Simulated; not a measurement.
## A rate constant, worked out

An elementary step of CH₆BNO, singlet (CH₆BNO ([CH3][NH][BH][OH]) → CH₅N ([CH3][NH2]) + BHO ([BH][O]) (still joined by a long B–N bond); B–N, O–H broken or loosened, N–H formed or tightened). The start structure is the reactant molecule, and the electronic barrier above it is 2.059 eV by CCSD(T) at an estimated basis limit (MP2 extrapolated from triple and quadruple zeta, plus CCSD(T) − MP2 in triple zeta). Computed with an electronic-structure code (basis: def2-TZVPP and def2-QZVPP); correlated methods freeze the cores. Extrapolation: Hartree–Fock as exp(−7.88 √X), correlation as X^−2.97. Harmonic wavenumbers at PBE0-D4/def2-TZVP, in cm⁻¹:

Start: 154, 204, 285, 483, 499, 623, 912, 940, 1021, 1126, 1152, 1163, 1250, 1345, 1457, 1487, 1499, 1573, 2615, 3027, 3077, 3140, 3610, 3881.

Saddle: 1578i, 151, 191, 294, 690, 737, 821, 899, 1025, 1081, 1117, 1165, 1349, 1441, 1453, 1494, 1507, 1522, 2006, 2645, 3050, 3122, 3140, 3541.

(1) Work out the transition-state-theory rate constant at 800 K from these numbers alone (harmonic vibrations; rotation, path degeneracy and anharmonicity left out), and the Wigner tunnelling factor. Use 1 cm⁻¹ = 1.2398 × 10⁻⁴ eV and k_B = 8.617 × 10⁻⁵ eV/K.

The T1 diagnostic stays at or below 0.016.

## Answers

(1) Zero-point energies, half the sums: start 36523/2 cm⁻¹ = 2.2641 eV; saddle, real modes only, 34441/2 cm⁻¹ = 2.1351 eV.
Barrier with zero-point energy: 2.059 + 2.1351 − 2.2641 = 1.9300 eV.
k_BT = 0.06894 eV, so the barrier is 28.00 k_BT.
Vibrational partition functions from the zero-point level, ln q = −Σ ln(1 − exp(−hν/k_BT)): start 6.483, saddle 5.796.
k = (k_BT/h) exp(ln q‡ − ln q) exp(−E0/k_BT), with log₁₀(k_BT/h in s⁻¹) = 13.22: log₁₀ k = 13.22 + (-0.687 − 28.00)/2.3026 = 0.76, so k ≈ 6 × 10^(0) s⁻¹.
Wigner factor: 1 + (hν‡/k_BT)²/24 = 1 + (2.84)²/24 = 1.34. A change of 1 kcal/mol (0.043 eV) in the barrier would change k by a factor of 1.9 at this temperature.

Labels in which every atom is bracketed show which atoms are joined, not bond orders.

For scale, one of the runs: CCSD(T)/def2-TZVPP, 208 basis functions, launched by `dft run in.yaml --threads 4 --pin off --events-out ev --progress --plain --max-ram 9574MiB`. Hardware: 4 CPU threads of an Arm Neoverse V2, shared host. Wall time 43 s; peak host memory 3 GiB.
